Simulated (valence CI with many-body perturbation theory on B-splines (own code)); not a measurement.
Values are calculated unless marked as measured or tabulated.
## Basis-set convergence for Es³⁵⁺

Level of theory: configuration interaction combined with many-body perturbation theory (CI+MBPT): four valence electrons over a frozen Dirac-Fock core [Kr] 4d10 4f14, a basis of 9 s, 9 p, 8 d, 6 f, 3 g, 1 h functions for each j, with the one-electron correlation potential Σ1 (screened to all orders), the two-electron term Σ2, the three-electron term Σ3, Breit, model QED; selected single and double excitations, second order for the rest, scaled by the run's own slope (own B-spline code, finite nucleus).

The last digits are not significant, and no measured levels were compared; by estimate large intervals hold to a few tenths of a per cent, small ones and those within an open d or f shell to about a per cent. The list stops below the first excitations out of the core.

The reference run has the lowest level (5s^2 5p1/2^2) J=0 and an ionisation energy of 1323.25 eV. Its largest variational space holds 15081 state functions.

Levels are named by their leading jj configuration (3d3/2^4 stands for four electrons in 3d with j = 3/2), which in mixed levels can hold well under half, so a name can repeat and another be missing.

Changed runs:
A. basis 6 s, 6 p, 5 d, 3 f, 1 g
B. basis 5 s, 5 p, 4 d, 2 f

Excitation energies of the reference run in cm⁻¹, and shifts in cm⁻¹:

```json
{"Level": "(5s^2 5p1/2 5p3/2) J=1", "Reference": "906345", "A": "-152", "B": "-404"}
{"Level": "(5s^2 5p1/2 5p3/2) J=2", "Reference": "930135", "A": "-61", "B": "-52"}
{"Level": "(5s 5p1/2^2 5p3/2) J=2", "Reference": "1564310", "A": "-173", "B": "-337"}
{"Level": "(5s 5p1/2^2 5p3/2) J=1", "Reference": "1643250", "A": "-34", "B": "+110"}
{"Level": "(5s^2 5p3/2^2) J=2", "Reference": "1855540", "A": "-173", "B": "-328"}
{"Level": "(5s^2 5p3/2^2) J=0", "Reference": "1907560", "A": "-51", "B": "+105"}
{"Level": "Ionisation energy (eV)", "Reference": "1323.25", "A": "-0.049", "B": "-0.13"}
```

Timing: 3 timed runs behind this took 69 to 96 s of wall time each, on one thread of Arm Neoverse V1. The hosts were shared with other jobs, which can slow a run.
